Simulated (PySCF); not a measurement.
[PySCF: GFN2-xTB structure; GIAO PBE0/pcSseg-1 shieldings; rapidly exchanging positions averaged; one computed conformer; relativity neglected; no solvent]

References, each an isolated molecule treated in the same way: $^{1}$H and $^{13}$C vs TMS. Shifts are as computed. Against solution values, carbons near 30 ppm lie about +3 ppm off and those near 130 ppm about +5 ppm; carbons on Cl a further +6 ppm. Of 1211 compounds with measured shifts, 218 miss one by over three times the rms of a fit or turn the order of signals round; such compounds aren't used in these exercises. Carbons bonded to Cl come out too deshielded.

Question: Order these molecules by the shift of their most shielded carbon, lowest δ first.
A. C=C[Si]1(F)[SiH2][SiH2][SiH2]1
B. Cc1cpc(C(C)C)cn1
C. CO[C@H](C)C(=O)Cl

Answer: C (22.4 ppm, methyl carbon), B (30.1 ppm, methyl carbon on an aromatic ring), A (142.1 ppm, terminal =CH2 carbon).

Question: How many $^{13}$C and $^{1}$H signals does each give (equivalence by symmetry and fast rotation, but not about amide C–N or C=N bonds)? `Cc1cpc(C(C)C)cn1`, `C=C[Si]1(F)[SiH2][SiH2][SiH2]1`, `CC(C)(C)c1cpccn1`, `CO[C@H](C)C(=O)Cl`

Answer: Cc1cpc(C(C)C)cn1: 7 C, 5 H; C=C[Si]1(F)[SiH2][SiH2][SiH2]1: 2 C, 7 H; CC(C)(C)c1cpccn1: 6 C, 4 H; CO[C@H](C)C(=O)Cl: 4 C, 3 H.

Cost: 4 timed runs behind this (PBE0/pcSseg-1 NMR shielding; inputs of 14 to 22 atoms) needed 20 to 86 s of wall time each, on one thread of AMD EPYC 9R45 or Arm Neoverse V1 (where recorded). Some hosts were shared with other jobs, which can slow a run.
